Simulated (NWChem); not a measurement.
```
          SMILES    formula  geometry optimised at
-  -------------  ---------  ---------------------
A      C[SiH2]Cl    CH5ClSi    PBE-D3(BJ)/def2-SVP
B         N#CCCC      C4H7N    PBE-D3(BJ)/def2-SVP
C  C[Si](O)(O)Cl  CH5ClO2Si          PBE0/def2-SVP
D   CB(O)O[SiH3]   CH7BO2Si          PBE0/def2-SVP
```

Question: Rank by dipole moment, lowest first, as NWChem gives it at Hartree-Fock/6-31G*. Flexible species stand in one conformer each, which need not be the lowest.

Answer: C (1.23 D), D (1.61 D), A (2.46 D), B (4.32 D)
